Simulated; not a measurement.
Ru2+, 42 electrons, occupied as [Ar] 3d10 4s1.5 4p6 4d6 5p0.5 (fractional occupations, a model configuration).

Method: scalar-relativistic Kohn-Sham, AM05, spin-polarised, spherical densities, point nucleus; open shells are filled with parallel spins first (spin-orbit coupling, left out, can overturn this in heavy ions); computed with a radial shooting solver on a logarithmic mesh with Libxc functionals.

Energy parts (hartree):
part                        energy
total                  -4524.14492
kinetic                 4677.40890
electron-nucleus      -10881.57280
Hartree                 1808.43821
exchange-correlation    -128.41923

Orbitals (lengths in bohr, moments of r in powers of bohr; <r^-3> diverges for s and p1/2; r(max) is where P^2 peaks):
| orbital | occ. | eigenvalue (hartree) | <r> | <r^-3> | r(max) |
|---|---|---|---|---|---|
| 1s up | 1 | -806.1302 | 0.03346 | - | 0.02174 |
| 1s down | 1 | -806.1244 | 0.03346 | - | 0.02174 |
| 2s up | 1 | -116.7281 | 0.1458 | - | 0.1230 |
| 2s down | 1 | -116.7012 | 0.1458 | - | 0.1230 |
| 2p up | 3 | -104.6830 | 0.1270 | 2996 | 0.09827 |
| 2p down | 3 | -104.6612 | 0.1270 | 2996 | 0.09826 |
| 3s up | 1 | -21.29895 | 0.4032 | - | 0.3620 |
| 3s down | 1 | -21.27848 | 0.4031 | - | 0.3620 |
| 3p up | 3 | -17.34326 | 0.4034 | 514.5 | 0.3551 |
| 3p down | 3 | -17.32065 | 0.4032 | 514.6 | 0.3552 |
| 3d up | 5 | -10.96977 | 0.3843 | 69.38 | 0.3006 |
| 3d down | 5 | -10.94005 | 0.3839 | 69.42 | 0.3008 |
| 4s up | 1 | -3.73181 | 1.011 | - | 0.9119 |
| 4s down | 0.5 | -3.60397 | 1.010 | - | 0.9100 |
| 4p up | 3 | -2.62062 | 1.111 | 81.40 | 0.9778 |
| 4p down | 3 | -2.49048 | 1.110 | 81.83 | 0.9758 |
| 4d up | 5 | -1.04020 | 1.466 | 6.631 | 1.174 |
| 4d down | 1 | -0.91444 | 1.492 | 6.495 | 1.174 |
| 5p up | 0.5 | -0.55035 | 3.151 | 9.572 | 2.782 |
| 5p down | 0 | -0.49651 | 3.346 | 7.913 | 2.920 |

The highest occupied level is 5p up at -14.976 eV. The density falls to 0.001 e/bohr^3 at r = 3.82 bohr. Summed over all electrons, <r^2> = 34.63 bohr^2, which gives a Langevin (diamagnetic) susceptibility term of -27.4 x 10^-6 cm^3/mol.

Run time: the calculation behind this needed 0.24 s (wall time) on one thread (processor not recorded).
